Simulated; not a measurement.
Bk II, configuration [Rn] 5f9 7s1. All-electron calculation, Dirac Kohn-Sham, Slater X-alpha with alpha = 0.56, spin-unpolarised, spherical densities, finite nucleus; open shells fill j = l - 1/2 first; Fermi nuclear charge, rms radius 5.82 fm (estimated from 0.836 A^(1/3) + 0.57 fm). Program: a radial shooting solver on a logarithmic mesh with Libxc functionals.

Unscreened Slater integrals over Kohn-Sham orbitals (eV). Large and small components are both included.

F0(5f7/2,5f7/2): 19.036
F2(5f7/2,5f7/2): 9.1001
F4(5f7/2,5f7/2): 5.8452
F6(5f7/2,5f7/2): 4.2597
F0(5f7/2,5f5/2): 19.457
F2(5f7/2,5f5/2): 9.3353
F4(5f7/2,5f5/2): 6.0060
G2(5f7/2,5f5/2): 9.3213
G4(5f7/2,5f5/2): 5.9991
G6(5f7/2,5f5/2): 4.3756
F0(5f7/2,7s1/2): 8.2285
G3(5f7/2,7s1/2): 0.58144
F0(5f7/2,6p3/2): 15.321
F2(5f7/2,6p3/2): 6.6511
G2(5f7/2,6p3/2): 4.5482
G4(5f7/2,6p3/2): 3.2831
F0(5f5/2,5f5/2): 19.901
F2(5f5/2,5f5/2): 9.5937
F4(5f5/2,5f5/2): 6.1847
F0(5f5/2,7s1/2): 8.2668
G3(5f5/2,7s1/2): 0.51889
F0(5f5/2,6p3/2): 15.536
F2(5f5/2,6p3/2): 6.6311
G2(5f5/2,6p3/2): 4.3754
G4(5f5/2,6p3/2): 3.1847
F0(7s1/2,7s1/2): 6.5418
F0(7s1/2,6p3/2): 8.0035
G1(7s1/2,6p3/2): 1.0175
F0(6p3/2,6p3/2): 13.721
F2(6p3/2,6p3/2): 7.4379

Run time: the run behind this took 0.17 s of wall time on one thread (processor not recorded).
